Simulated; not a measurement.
`FC(F)(F)[O][GeH3]` + `CCO` → `CC[O][GeH3]` + `OC(F)(F)F` at 298.15 K and 1 bar (ligand exchange at a Ge–O bond).

Program: an electronic-structure code. Geometries: PBE0-D4/def2-TZVP. ΔE: electronic, gas phase. CCSD(T)/CBS adds triple-zeta CCSD(T) − MP2 to the extrapolated MP2 energy (def2 sets, frozen cores). For Ge outer-core shells are correlated without core-valence functions, which leaves a few kJ/mol of doubt a bond. Scalar relativity is left out up to krypton. One conformer a species, not always the lowest.

| species | CCSD(T)/CBS energy (Eh) | H − E (kJ/mol) | S (J/(mol·K)) |
| --- | --- | --- | --- |
| `FC(F)(F)[O][GeH3]` | -2490.53861 | 132.7 | 361.2 |
| `CCO` | -154.88256 | 224.2 | 269.4 |
| `CC[O][GeH3]` | -2232.20346 | 265.4 | 340.8 |
| `OC(F)(F)F` | -413.21409 | 90.7 | 289.8 |

H − E and S are ideal-gas, rigid-rotor, harmonic terms from PBE0-D4/def2-TZVP, for one conformer and one mirror image of each species. 1 Eh = 2625.50 kJ/mol, R = 8.31446 J/(mol·K).

Question: By hand: ΔE, ΔH, ΔS and ΔG.

Answer: ΔE = (-2232.20346) + (-413.21409) − (-2490.53861) − (-154.88256) = 0.00362 Eh = 9.5 kJ/mol. Δ(H − E) = 265.4 + 90.7 − 132.7 − 224.2 = -0.8, so ΔH = 8.7 kJ/mol. ΔS = 340.8 + 289.8 − 361.2 − 269.4 = 0.0 J/(mol·K). ΔG = 8.7 − 298.15 × (0.0)/1000 = 8.7 kJ/mol.

Question: By hand: the equilibrium constant, and the temperature at which ΔG would vanish if ΔH and ΔS stayed fixed.

Answer: log₁₀ K = −ΔG/(RT ln 10) = -1.5. With ΔH or ΔS at zero there is no such temperature.

The number of gas molecules stays the same, so ΔS is small and ΔH decides. A doubt of 5 kJ/mol in ΔE shifts log₁₀ K by 0.9 here. Other conformers and mirror images would add mixing entropy, several J/(mol·K) or more a flexible species. Modes under 60 cm⁻¹, often nearly free rotors, make the harmonic entropy too high. These are equilibria of isolated gas molecules and say nothing of rates. Largest T1 diagnostic: 0.012 (customary marks: 0.02 for closed shells, 0.045 for open ones).

ΔS is within the doubt of such terms, so its sign, and with it that verdict, could turn.

Wall times of runs on species here (6 to 12 atoms): PBE0-D4/def2-TZVP relaxation (4 runs), 14 to 54 s each; PBE0-D4/def2-TZVP vibrational analysis (4 runs), 60 s to 3.1 min each. They ran on 2 to 4 threads of Arm Neoverse V1 (where recorded). Some hosts were shared, and the program was a development build.
